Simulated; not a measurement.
Program: an electronic-structure code.

input.yaml

```yaml
crystal:
  periodic: [false, false, false]
  atoms:
    - { symbol: B, position_ang: [0.251846, -1.345608, -0.685411] }
    - { symbol: C, position_ang: [-0.82768, -0.660939, 0.204113] }
    - { symbol: F, position_ang: [-0.475306, -0.310395, 1.482585] }
    - { symbol: S, position_ang: [-2.598608, -0.947447, 0.04911] }
    - { symbol: S, position_ang: [-0.298806, 0.728112, -1.009521] }
    - { symbol: Si, position_ang: [1.096248, 1.834412, 0.279938] }
    - { symbol: H, position_ang: [1.372675, -1.414056, -0.255023] }
    - { symbol: H, position_ang: [-0.096729, -1.937718, -1.671197] }
    - { symbol: H, position_ang: [-2.504869, -2.296885, 0.113071] }
    - { symbol: H, position_ang: [2.128679, 0.935263, 0.846732] }
    - { symbol: H, position_ang: [0.332682, 2.54038, 1.338862] }
    - { symbol: H, position_ang: [0.401846, -1.245608, -0.685411] }
basis:
  gaussian: { orbitals: def2-SVP }
hamiltonian:
  xc: b3lyp
  dispersion: d4
neb:
  order_check: false
  images: 5
  f_tol: 0.03
  max_iterations: 8
  optimiser: fire
  climbing: immediate
  final_atoms:
    - { symbol: B, position_ang: [0.30681017, -1.20981128, -0.62116644] }
    - { symbol: C, position_ang: [-0.68350029, -0.88850933, 0.52479408] }
    - { symbol: F, position_ang: [-0.23085167, -0.52968615, 1.69866703] }
    - { symbol: S, position_ang: [-2.39566412, -0.69423127, 0.44140776] }
    - { symbol: S, position_ang: [0.88488858, 0.7346113, -1.03575708] }
    - { symbol: Si, position_ang: [1.31546433, 2.33314251, 0.55814524] }
    - { symbol: H, position_ang: [1.34263407, -1.70843328, -0.24721487] }
    - { symbol: H, position_ang: [-0.2051464, -1.62237775, -1.63888751] }
    - { symbol: H, position_ang: [-2.48334446, -1.16378679, -0.82463524] }
    - { symbol: H, position_ang: [2.37332623, 1.45845342, 1.20575938] }
    - { symbol: H, position_ang: [0.13893598, 2.00928275, 1.47531839] }
    - { symbol: H, position_ang: [-0.28655142, 1.22614588, -1.50222973] }
  initial_path: idpp
```

Run as:

```bash
$ dft run input.yaml --threads 2 --pin off --max-ram 3072MiB --backend cpu --events-out ev --progress --plain --runs-dir out
```

Q: What happens when this is run, and what is wrong with the input?

A: The last atom was typed 0.18 Å from the first. The program accepted the input, but its numbers aren't properties of this system. The calculation hadn't finished when its time ran out.

```
WARN: NEB end point (image 0): max|allowed force component| = 1.389e3 eV/Å (the criterion of neb.relax_end_points is 1.000e-2). That is over neb.f_tol: it is no minimum, so the barrier can be far off. Relax it first
NEB end point (image 6): max|allowed force component| = 1.899e-2 eV/Å (the criterion of neb.relax_end_points is 1.000e-2)
NEB iter   1: max|band force component| = 6.958e1 eV/Å  barrier→ = -181.6176 eV  barrier← = 18.5004 eV  CI = image 1  Δτ_max = 0.2000 Å  (219 SCF iters)
NEB iter   2: max|band force component| = 1.875e1 eV/Å  barrier→ = -192.7289 eV  barrier← = 7.3891 eV  CI = image 1  Δτ_max = 0.2000 Å  (170 SCF iters)
Error: SIGTERM received: run cancelled behind 171 evaluations of the mean field
```

Timing: the B3LYP-D4/def2-SVP path search behind this (12 atoms in its input) was stopped at its time limit after 92 s of wall time on 2 threads of Intel Xeon Platinum 8259CL (Skylake/Cascade Lake), with a peak memory of 0.35 GiB. The host was shared with other jobs. The program was a development build.
